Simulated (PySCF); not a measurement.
Se(OH)(OSiH3) (H4O2SeSi), SMILES O[Se]O[SiH3]. Atoms are numbered in the order given.

```xyz
8

Se    -0.1688     0.7442     0.5849
O     -1.8860     0.1615     0.4876
H     -2.1397     0.2231    -0.4569
O      0.7706    -0.8004     0.2458
Si     0.9775    -1.1775    -1.4044
H     -0.3549    -1.2211    -2.1081
H      1.6132    -2.5362    -1.4334
H      1.8591    -0.1723    -2.0933
```
Charge 0, spin multiplicity 1.

Geometry: PBE-D3(BJ)/def2-SVP. This is a generated structure with no PubChem entry under its InChIKey; it may be hypothetical. One conformer was computed; it need not be the lowest.

All values below come from ωB97X/def2-TZVP in PySCF.

Atomic charges (e):

```json
[
 {"atom": "Se1", "meta-Löwdin": "0.65", "Mulliken": "(withheld)", "IAO": "0.68"},
 {"atom": "O2", "meta-Löwdin": "-0.64", "Mulliken": "-0.50", "IAO": "-0.68"},
 {"atom": "H3", "meta-Löwdin": "0.35", "Mulliken": "0.34", "IAO": "0.36"},
 {"atom": "O4", "meta-Löwdin": "-0.75", "Mulliken": "(withheld)", "IAO": "-0.80"},
 {"atom": "Si5", "meta-Löwdin": "0.74", "Mulliken": "(withheld)", "IAO": "0.88"},
 {"atom": "H6", "meta-Löwdin": "-0.13", "Mulliken": "-0.06", "IAO": "-0.16"},
 {"atom": "H7", "meta-Löwdin": "-0.10", "Mulliken": "-0.03", "IAO": "-0.13"},
 {"atom": "H8", "meta-Löwdin": "-0.11", "Mulliken": "-0.04", "IAO": "-0.15"}
]
```

Q: Complete the blanks. (The exact figures need the calculation; the answer reports its results.)

A: 
- Se1, Mulliken: 0.39
- O4, Mulliken: -0.46
- Si5, Mulliken: 0.36

Computed Mayer and Wiberg (Löwdin basis) orders of the bonds:
```
bond    Mayer  Wiberg
------  -----  ------
Se1–O2   1.04    1.57
O2–H3    0.88    1.06
Se1–O4   0.95    1.42
O4–Si5   1.03    1.55
Si5–H6   0.95    0.97
Si5–H7   0.96    0.97
Si5–H8   0.95    0.97
```
